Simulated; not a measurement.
The numbers below are computed, except where a source is named.
U78+, configuration [Ne] 3s2 3p2.

Code: a radial shooting solver on a logarithmic mesh with Libxc functionals. Model: scalar-relativistic Kohn-Sham, PBE, spin-polarised, spherical densities, finite nucleus; open shells are filled with parallel spins first (spin-orbit coupling, left out, can overturn this in heavy ions); Fermi nuclear charge, rms radius 5.8571 fm.

Energy parts (eV):
total: -538048.72
kinetic: 663736.12
electron-nucleus: -1235906.03
Hartree: 39774.19
exchange-correlation: -5653.01

Orbitals (lengths in bohr, moments of r in powers of bohr; r(max) is where P^2 peaks; r(90%) holds 90 % of the orbital's charge):
\begin{tabular}{lrrrrrr}
orbital & occ. & eigenvalue (eV) & r(max) & <r^4> & r(90%) & <1/r> \\ \hline
1s up & 1 & -123373.3 & 0.008130 & 1.955e-07 & 0.0253 & 122.6 \\
1s down & 1 & -123362.9 & 0.008129 & 1.955e-07 & 0.0253 & 122.6 \\
2s up & 1 & -28812.50 & 0.04806 & 0.00002548 & 0.0885 & 29.22 \\
2s down & 1 & -28804.79 & 0.04807 & 0.00002544 & 0.0885 & 29.22 \\
2p up & 3 & -25191.46 & 0.04095 & 0.00002267 & 0.0859 & 24.42 \\
2p down & 3 & -25180.73 & 0.04096 & 0.00002263 & 0.0859 & 24.42 \\
3s up & 1 & -11644.59 & 0.1309 & 0.0006978 & 0.201 & 11.61 \\
3s down & 1 & -11608.43 & 0.1308 & 0.0006998 & 0.201 & 11.60 \\
3p up & 2 & -10599.85 & 0.1316 & 0.0007616 & 0.206 & 10.25 \\
3p down & 0 & -10564.18 & 0.1316 & 0.0007645 & 0.207 & 10.25 \\
\end{tabular}

The highest occupied level is 3p up at -10599.9 eV. The spin density at the nucleus is -285.6 e/bohr^3 (1s -378.3, 2s 45.5, 3s 47.2). The electron density at the nucleus is 6.752e+06 e/bohr^3 (large components only). The density falls to 0.001 e/bohr^3 at r = 0.43 bohr. Summed over all electrons, <r^2> = 0.1169 bohr^2, which gives a Langevin (diamagnetic) susceptibility term of -0.0926 x 10^-6 cm^3/mol.

The calculation behind this needed 0.11 s on one thread (processor not recorded).
